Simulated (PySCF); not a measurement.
**Question.** Give a PBE0-D3(BJ)/def2-SVP geometry of Au(pzH)Me, `[CH3][Au]<-[n]1ccc[nH]1`. (Singlet state.)

**Answer.** 
```xyz
14
C4H7AuN2 angstrom
Au     0.0293    0.0628   -1.5973
N      0.0561    0.0839    0.5359
C      0.5396    0.9603    1.4104
C      0.3015    0.5207    2.7245
C     -0.3623   -0.6842    2.5783
N     -0.4840   -0.8976    1.2543
H      1.0341    1.8626    1.0566
H      0.5763    1.0132    3.6530
H     -0.7491   -1.3920    3.3079
H     -0.9149   -1.6781    0.7736
C     -0.0073    0.0287   -3.6182
H     -1.0427    0.0359   -3.9966
H      0.4934   -0.8717   -4.0102
H      0.5105    0.9116   -4.0288
```

Orientation and origin are arbitrary. Atoms count from 1 in this order. The C–C distances run from 1.383 Å (C4–C5) to 1.406 Å (C3–C4), a spread of 0.023 Å. The 7 heavy atoms lie in one plane (0.003 Å rms). Au1 (gold bonded to C and N) is linear (angle 179.5°). N2 (nitrogen bonded to Au, C and N) is planar (angles 132.0°, 121.8° and 106.2°, sum 360.0°, 0.00 Å off the plane of its three neighbours).

Bonds between heavy atoms (Å): Au1–N2 2.133, Au1–C11 2.022, N2–C3 1.329, N2–N6 1.331, C3–C4 1.406, C4–C5 1.383, C5–N6 1.347.

Theory: PBE0-D3(BJ)/def2-SVP geometry optimisation, gas phase, def2 core potentials past Kr in PySCF 2.14.0.

Whether it is a minimum is left open (no frequencies). Torsions: Au1–N2–C3–C4 180°, Au1–N2–N6–C5 180°, N2–C3–C4–C5 0°, C3–C4–C5–N6 0°, C4–C5–N6–N2 0°.

Timing: the PBE0-D3(BJ)/def2-SVP geometry optimisation behind this (14 atoms in its input) took 1.8 min (wall time) on one thread of Arm Neoverse V1, with a peak memory of 0.61 GiB. The host was shared with other jobs, which can slow a run.
